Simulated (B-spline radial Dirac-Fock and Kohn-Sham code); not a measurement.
**Form factor and incoherent scattering function of Po³¹⁺**

System: Po³¹⁺ in the configuration [Kr] 4d10 4f7.

These are calculated numbers from a radial atomic solver; the model is Dirac-Fock densities. f₀ is the Fourier transform of the spherical electron density, S the Waller-Hartree incoherent function, and s = sin θ/λ. The electron scattering factor follows from the Mott-Bethe formula f_e = 0.023934 Å⁻¹·(Z − f₀)/s².

```
s (Å⁻¹)      f₀       S  f_e (Å)
      0  53.000   0.000        –
   0.05  52.915   0.063  297.599
    0.1  52.660   0.252   75.010
   0.15  52.239   0.562   33.785
    0.2  51.659   0.987   19.351
   0.25  50.927   1.518   12.665
    0.3  50.054   2.146    9.027
   0.35  49.052   2.858    6.828
    0.4  47.934   3.643    5.395
   0.45  46.716   4.487    4.407
    0.5  45.412   5.378    3.694
    0.6  42.610   7.253    2.752
    0.7  39.656   9.183    2.166
    0.8  36.667  11.101    1.770
    0.9  33.746  12.964    1.485
      1  30.977  14.746    1.269
    1.1  28.418  16.439    1.099
    1.2  26.108  18.043    0.962
    1.4  22.282  21.011    0.754
    1.6  19.446  23.706    0.604
    1.8  17.397  26.163    0.492
      2  15.888  28.392    0.408
    2.5  13.208  32.985    0.271
      3  10.949  36.373    0.194
    3.5   8.922  38.922    0.147
      4   7.318  40.930    0.115
      5   5.443  43.936    0.075
      6   4.565  46.070    0.053
```

f₀ starts at the number of electrons, 53, and has fallen to half at s ≈ 1.18 Å⁻¹. The sum of ⟨r²⟩ over the electrons is 4.640 bohr². For an ion f_e diverges as s goes to zero, because of the net charge.
